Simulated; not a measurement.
All-electron atom: Cf II in [Rn] 5f10 7s1.

Method: scalar-relativistic Kohn-Sham, PBEsol, spin-polarised, spherical densities, point nucleus; open shells are filled with parallel spins first (spin-orbit coupling, left out, can overturn this in heavy ions); computed with a radial shooting solver on a logarithmic mesh with Libxc functionals.

Energy parts (hartree):
part                       energy
total                 -32937.8633
kinetic                40004.4399
electron-nucleus      -84542.0866
Hartree                12122.3759
exchange-correlation    -522.5925

Orbitals (lengths in bohr, moments of r in powers of bohr; r(90%) holds 90 % of the orbital's charge):
| orbital | occ. | eigenvalue (hartree) | r(90%) |
|---|---|---|---|
| 1s up | 1 | -4990.550 | 0.0231 |
| 1s down | 1 | -4990.550 | 0.0231 |
| 2s up | 1 | -956.5728 | 0.0814 |
| 2s down | 1 | -956.5718 | 0.0814 |
| 2p up | 3 | -774.2889 | 0.0809 |
| 2p down | 3 | -774.2879 | 0.0809 |
| 3s up | 1 | -246.4671 | 0.197 |
| 3s down | 1 | -246.4487 | 0.197 |
| 3p up | 3 | -196.6719 | 0.210 |
| 3p down | 3 | -196.6524 | 0.210 |
| 3d up | 5 | -157.9614 | 0.198 |
| 3d down | 5 | -157.9458 | 0.198 |
| 4s up | 1 | -65.20053 | 0.413 |
| 4s down | 1 | -65.18794 | 0.413 |
| 4p up | 3 | -48.99797 | 0.453 |
| 4p down | 3 | -48.98702 | 0.453 |
| 4d up | 5 | -34.26581 | 0.479 |
| 4d down | 5 | -34.25361 | 0.479 |
| 4f up | 7 | -19.17546 | 0.485 |
| 4f down | 7 | -19.15708 | 0.485 |
| 5s up | 1 | -15.05398 | 0.830 |
| 5s down | 1 | -14.99716 | 0.829 |
| 5p up | 3 | -9.90263 | 0.948 |
| 5p down | 3 | -9.83044 | 0.947 |
| 5d up | 5 | -4.92116 | 1.12 |
| 5d down | 5 | -4.83672 | 1.12 |
| 5f up | 7 | -0.42769 | 1.92 |
| 5f down | 3 | -0.34511 | 1.98 |
| 6s up | 1 | -2.34904 | 1.85 |
| 6s down | 1 | -2.27138 | 1.86 |
| 6p up | 3 | -1.15822 | 2.40 |
| 6p down | 3 | -1.09864 | 2.42 |
| 6d up | 0 | -0.25420 | 4.67 |
| 6d down | 0 | -0.21101 | 4.76 |
| 7s up | 1 | -0.36019 | 5.09 |
| 7s down | 0 | -0.31705 | 5.15 |
| 7p up | 0 | -0.19641 | 7.12 |

The highest occupied level is 5f down at -9.391 eV. Spin moment in Bohr magnetons: 5. For comparison, the ionisation energy in NIST's Atomic Spectra Database is 12.0 eV (semi-empirical). In exact Kohn-Sham theory the highest level is minus the ionisation energy, but local and semilocal functionals leave it too shallow, through self-interaction and a potential that decays too fast; potentials with the right tail come closer.

The calculation behind this took 0.56 s (wall time) on one thread (processor not recorded).
